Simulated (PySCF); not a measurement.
Input of a run (PBE0-D3(BJ)/def2-SVP geometry optimisation, gas phase (PySCF 2.14.0)), started from GFN2-xTB:
```
{"job": {"xc": "PBE0", "basis": "def2-SVP", "d3": "d3bj", "grid": 1, "kind": "geom"}, "charge": 0, "multiplicity": 1}
C     -1.453015    -1.268516    -0.154827
C     -1.109505     0.224865    -0.094129
C     -1.733912     0.843712     1.162801
C     -1.642347     0.932527    -1.341242
C      0.375509     0.370004    -0.028302
C      1.326576     0.919242    -0.783423
C      2.464213     0.454047     0.097516
C      2.911473    -0.964545    -0.174122
C      1.968749    -1.512367     0.586078
C      1.361004    -0.188768     0.986996
H     -1.000101    -1.724356    -1.032560
H     -1.082424    -1.780019     0.729872
H     -2.530907    -1.404557    -0.208802
H     -2.815729     0.732701     1.138914
H     -1.495002     1.903452     1.222818
H     -1.358167     0.353725     2.057935
H     -1.212255     0.493243    -2.238003
H     -2.724757     0.840702    -1.396061
H     -1.384424     1.988486    -1.316056
H      1.343358     1.455443    -1.713222
H      3.187489     1.177610     0.455699
H      3.690204    -1.345135    -0.808356
H      1.675547    -2.518927     0.819711
H      1.226687     0.037194     2.038322
```

Output (energies in Eh, forces in Eh/bohr):
```
step   0  E = -388.65399954  max force = 0.013579
step   1  E = -388.65791242  max force = 0.002888
step   2  E = -388.65793908  max force = 0.001016
step   3  E = -388.65796891  max force = 0.000673
step   4  E = -388.65797263  max force = 0.000238
optimisation converged
```

Summarise the run.

The energy falls by 2.5 kcal/mol over 5 energy and gradient evaluations, the largest force component goes from 0.0136 to 2.4e-04 Eh/bohr, and the atoms move by 0.039 Å rms after alignment. Among the bonds, C6–H20, C8–H22 and C9–H23 change most and about equally (+0.019 Å). Bonds longer at the end by more than 0.005 Å: 21 of 25; shorter: 0. Among the angles that change most is C10–C7–H21, from 124.1° to 120.6°. The energy never rose by more than 1e-6 Eh on the way. The first step brought 98 % of the lowering.

What are the final bond lengths?

C1–C2 1.534 Å, C2–C3 1.534 Å, C2–C4 1.528 Å, C2–C5 1.499 Å, C5=C6 1.345 Å, C6–C7 1.520 Å, C7–C8 1.522 Å, C8=C9 1.342 Å, C9–C10 1.520 Å, C5–C10 1.528 Å, C7–C10 1.559 Å, C1–H11 1.101 Å, C1–H12 1.101 Å, C1–H13 1.102 Å, C3–H14 1.102 Å, C3–H15 1.101 Å, C3–H16 1.101 Å, C4–H17 1.101 Å, C4–H18 1.101 Å, C4–H19 1.101 Å, C6–H20 1.093 Å, C7–H21 1.101 Å, C8–H22 1.093 Å, C9–H23 1.093 Å, C10–H24 1.101 Å. Numbering counts from 1 in the input's order; the species is `CC(C)(C)C1=C[C@@H]2C=C[C@H]12`.

The run used 210 basis functions and 34 SCF cycles in all. The run took about 5 min of CPU time (one thread, shared machine).

No PBE0-D3(BJ)/def2-SVP frequencies stand behind this structure, so it isn't proved a minimum.

Shape of the structure used: `[CH3:1][C:2]([CH3:3])([CH3:4])[C:5]1=[CH:6][C@@H:7]2[CH:8]=[CH:9][C@H:10]12`: C1–C2–C5–C6 119°.
